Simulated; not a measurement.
Reactions of CH2BrNO, SMILES `N=C(O)Br`.

Computed with an electronic-structure code on PBE0-D4/def2-TZVP structures; ΔE is electronic, products minus reactants. CBS: MP2 limit from def2 TZ/QZ plus the TZ coupled-cluster correction, frozen cores. This one scheme is used for every species. Functionals use def2-TZVPP. For Br outer-core shells are correlated without core-valence functions, which leaves a few kJ/mol of doubt a bond. Scalar relativity is left out up to krypton. One conformer a species, not always the lowest.

```json
{"reaction": "`N=C(O)Br` + NH₃ → `N=C(N)O` + HBr", "r2SCAN-D4 (kJ/mol)": "-59", "CCSD(T)/CBS(def2) (kJ/mol)": "-54"}
{"reaction": "`N=C(O)Br` + H₂ → `N=CBr` + H₂O", "r2SCAN-D4 (kJ/mol)": "-46", "CCSD(T)/CBS(def2) (kJ/mol)": "-65"}
{"reaction": "`N=C(O)Br` + NH₃ → `N=C(N)Br` + H₂O", "r2SCAN-D4 (kJ/mol)": "-24", "CCSD(T)/CBS(def2) (kJ/mol)": "-26"}
{"reaction": "`N=C(O)Br` + `[NH2][AlH2]` → `N=C(O)[NH][AlH2]` + HBr", "r2SCAN-D4 (kJ/mol)": "-67", "CCSD(T)/CBS(def2) (kJ/mol)": "-67"}
```

Largest T1 diagnostic: 0.014, for `N=C(O)[NH][AlH2]`.

Wall times of runs on species here (2 to 10 atoms): PBE0-D4/def2-TZVPP single point (10 runs), 0.05 to 2.2 s each; PBE0-D4/def2-TZVP vibrational analysis (9 runs), 0.15 to 67 s each. They ran on 2 to 4 threads of AMD EPYC 7R13 or Arm Neoverse V2 (where recorded). Some hosts were shared, and the program was a development build.
